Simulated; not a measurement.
The same path of C₃H₇AlO (12 atoms, charge 0, multiplicity 1) was run twice with different band settings. The coordinate that changes most is the dihedral C1–O2–C3–Al5.

These are results of RKS CAM-B3LYP-D4/6-31G, not measurements.

Relaxed end points:

```xyz
12
Properties=species:S:1:pos:R:3
C -1.598 -1.158 0.300
O -0.621 -0.613 -0.599
C 0.573 -0.154 0.050
C 1.451 0.707 -0.904
Al 0.762 1.728 0.596
H -2.448 -1.465 -0.309
H -1.203 -2.030 0.839
H -1.916 -0.408 1.037
H 1.109 -0.971 0.542
H 2.478 0.367 -1.035
H 0.973 0.868 -1.872
H 0.518 3.074 1.389
```

```xyz
12
Properties=species:S:1:pos:R:3
C -1.499 -0.949 0.073
O -0.150 -1.415 0.146
C 0.846 -0.406 0.277
C 1.074 0.642 -0.861
Al 0.787 1.469 0.882
H -2.142 -1.827 0.120
H -1.722 -0.287 0.928
H -1.705 -0.408 -0.859
H 1.772 -0.927 0.526
H 1.978 0.524 -1.457
H 0.209 0.767 -1.522
H 0.628 2.763 1.780
```

Common settings: movable images 5; climbing image yes; spring 5.0 eV/Å²; optimiser quadratic models (default); start path through a guess of the saddle point; iteration limit 60; end points relaxed.

| run | force threshold |
| --- | --- |
| 1 | 0.05 eV/Å |
| 2 | 0.5 eV/Å |

**Question.** What does each run give, and how far can it be trusted?

**Answer.** Run 1: converged after 8 iterations, highest image 0.113 eV above the first end. A vibrational analysis at the climbing image gives one clearly imaginary mode, 97i cm⁻¹: a first-order saddle point.
Run 2: converged after 4 iterations, highest image 0.141 eV above the first end. The threshold of 0.5 eV/Å is loose, so the images may lie well off the minimum-energy path. The order of the stationary point at the top wasn't checked.
Limits of this set-up: no polarisation functions.

Wall times: CAM-B3LYP-D4/6-31G relaxation (2 runs, 12 atoms), 54 to 62 s each; CAM-B3LYP-D4/6-31G path search (2 runs, 12 atoms), 2 to 3.5 min each; CAM-B3LYP-D4/6-31G vibrational analysis, 3.9 min. They ran on one thread of Arm Neoverse V1. Launch command: `dft run input.yaml --threads 1 --pin off --max-ram 2048MiB --backend cpu --events-out ev --progress --plain --runs-dir out`. Each time covers all that its run computed. The hosts were shared, and the program was a development build.
